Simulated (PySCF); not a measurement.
## Correlation energy of At⁺ (astatine, charge +1)

[Xe] 4f14 5d10 6s1 6p4 6d1, one real determinant (an excited configuration). All numbers are calculated (PySCF 2.14, scalar relativity through the core potential, in aug-cc-pwCVDZ-PP with ECP60MDF (6s5p4d1f, 48 functions)). Frozen: 5s2 5p6 5d10; 6 electrons correlated.

MP2 pair energies summed by pair of shells (mhartree):

| pair | energy | share (%) |
| --- | --- | --- |
| 6p-6p | -41.15 | 81.1 |
| 6s-6p | -5.44 | 10.7 |
| 6p-6d | -3.63 | 7.2 |
| 6s-6d | -0.52 | 1.0 |

Total MP2 correlation energy: -50.73 mhartree.

Same-spin part -12.64 and opposite-spin part -38.09 mhartree; SCS-MP2 scales them by 1/3 and 6/5 to -49.92 mhartree.

The reference is one real determinant that mixes LS terms of this configuration.

Spin-orbit coupling is strong in this species, so the high-spin LS determinant is a model state.
